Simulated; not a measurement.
Reactions of `[CH3][Sb]([SiH3])[SH]`.

Program: an electronic-structure code. Geometries: PBE0-D4/def2-TZVP. ΔE: electronic, gas phase. CCSD(T)/CBS adds triple-zeta CCSD(T) − MP2 to the extrapolated MP2 energy (def2 sets, frozen cores). This one scheme is used for every species. No spin–orbit coupling; open shells (•) take unrestricted orbitals. Elements past krypton have def2 core potentials. For Ga, In, Sb, Sc, Se outer-core shells are correlated without core-valence functions, which leaves a few kJ/mol of doubt a bond. Scalar relativity is left out up to krypton. One conformer a species, not always the lowest.

```json
{"reaction": "`[CH3][Sb]([SiH3])[SH]` + `[OH][In]([OH])[SH]` → `[OH][In]([SH])[O][SiH3]` + `[CH3][SbH][SH]`", "MP2/CBS(def2) (kJ/mol)": "-65", "CCSD(T)/CBS(def2) (kJ/mol)": "-68"}
{"reaction": "`[CH3][Sb]([SiH3])[SH]` + NH₃ → `[CH3][Sb]([NH2])[SH]` + SiH₄", "MP2/CBS(def2) (kJ/mol)": "36", "CCSD(T)/CBS(def2) (kJ/mol)": "35"}
{"reaction": "`[CH3][Sb]([SiH3])[SH]` + H–F → `F[SiH3]` + `[CH3][SbH][SH]`", "MP2/CBS(def2) (kJ/mol)": "-84", "CCSD(T)/CBS(def2) (kJ/mol)": "-87"}
{"reaction": "`[CH3][Sb]([SiH3])[SH]` → `[SH]`• + `[CH3][Sb][SiH3]`•", "MP2/CBS(def2) (kJ/mol)": "295", "CCSD(T)/CBS(def2) (kJ/mol)": "276"}
{"reaction": "`[CH3][Sb]([SiH3])[SH]` + `[OH][GaH2]` → `[SiH3][O][GaH2]` + `[CH3][SbH][SH]`", "MP2/CBS(def2) (kJ/mol)": "-59", "CCSD(T)/CBS(def2) (kJ/mol)": "-62"}
{"reaction": "`[CH3][Sb]([SiH3])[SH]` + `ClB[SeH]` → `[SiH3][Se]BCl` + `[CH3][SbH][SH]`", "MP2/CBS(def2) (kJ/mol)": "-21", "CCSD(T)/CBS(def2) (kJ/mol)": "-21"}
{"reaction": "`[CH3][Sb]([SiH3])[SH]` + CH₄ → `[CH3][Sb]([CH3])[SH]` + SiH₄", "MP2/CBS(def2) (kJ/mol)": "48", "CCSD(T)/CBS(def2) (kJ/mol)": "48"}
{"reaction": "`[CH3][Sb]([SiH3])[SH]` + `[OH][Sc]([OH])[OH]` → `[OH][Sc]([OH])[O][SiH3]` + `[CH3][SbH][SH]`", "MP2/CBS(def2) (kJ/mol)": "-74", "CCSD(T)/CBS(def2) (kJ/mol)": "-78"}
{"reaction": "`[CH3][Sb]([SiH3])[SH]` + NH₃ → `[CH3][Sb]([NH2])[SiH3]` + H₂S", "MP2/CBS(def2) (kJ/mol)": "80", "CCSD(T)/CBS(def2) (kJ/mol)": "74"}
{"reaction": "`[CH3][Sb]([SiH3])[SH]` + H₂ → `[CH3][SbH][SH]` + SiH₄", "MP2/CBS(def2) (kJ/mol)": "28", "CCSD(T)/CBS(def2) (kJ/mol)": "18"}
```

Largest T1 diagnostic: 0.016, for `[OH][In]([OH])[SH]`.

Wall times of runs on species here (2 to 12 atoms): PBE0-D4/def2-TZVP relaxation (22 runs), 0.15 to 73 s each; PBE0-D4/def2-TZVP vibrational analysis (17 runs), 0.15 s to 2.3 min each. They ran on 2 to 4 threads of various AMD EPYC, Arm Neoverse and Intel Xeon processors (where recorded). Some hosts were shared, so the times are rough. The program was a development build.
